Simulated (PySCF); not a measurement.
Isomers of C6H17NSi, one GFN2-xTB conformer each. Single-point energies are computed at PBE0/pcSseg-1 (PySCF, gas phase, no added dispersion term), electronic only.

```csv
SMILES,GFN2-xTB relative energy (kcal/mol)
CC[C@@](C)(NC)[SiH2]C,36.0
CC(C)N([SiH3])C(C)C,0.0
```

Conformers: `[CH3:1][CH2:2][C@@:3]([CH3:4])([NH:5][CH3:6])[SiH2:7][CH3:8]` with C1–C2–C3–C4 180°, C2–C3–N5–C6 -63°, C2–C3–Si7–C8 49°; `[CH3:1][CH:2]([CH3:3])[N:4]([SiH3:5])[CH:6]([CH3:7])[CH3:8]` with C1–C2–N4–Si5 50°, C2–N4–C6–C7 65°.

Question: What does PBE0/pcSseg-1 give for the same structures?

Answer: 
```csv
SMILES,PBE0/pcSseg-1 E (Eh),PBE0/pcSseg-1 (kcal/mol),GFN2-xTB (kcal/mol),point group
CC(C)N([SiH3])C(C)C,-582.59054,0.0,0.0,C1
CC[C@@](C)(NC)[SiH2]C,-582.57926,7.1,36.0,C1
```

Both levels put the same isomer lowest. As drawn, the higher has an N–H bond and an Si–C bond, which the lower lacks.

Question: Which frontier levels, dipoles and rotational constants go with these structures?

Answer: 
```tsv
SMILES	HOMO (eV, PBE0/pcSseg-1)	LUMO (eV)	dipole (D)	A, B, C (MHz)
CC(C)N([SiH3])C(C)C	-6.11	0.94	1.10	1753, 1356, 1136
CC[C@@](C)(NC)[SiH2]C	-6.21	1.04	1.05	2170, 1192, 1030
```

Run times: of two timed runs behind this (PBE0/pcSseg-1 NMR shielding; inputs of 25 atoms), the shorter took 47 s of wall time and the longer 55 s, on one thread of Arm Neoverse V1 (where recorded). Some hosts were shared, so the times are rough.
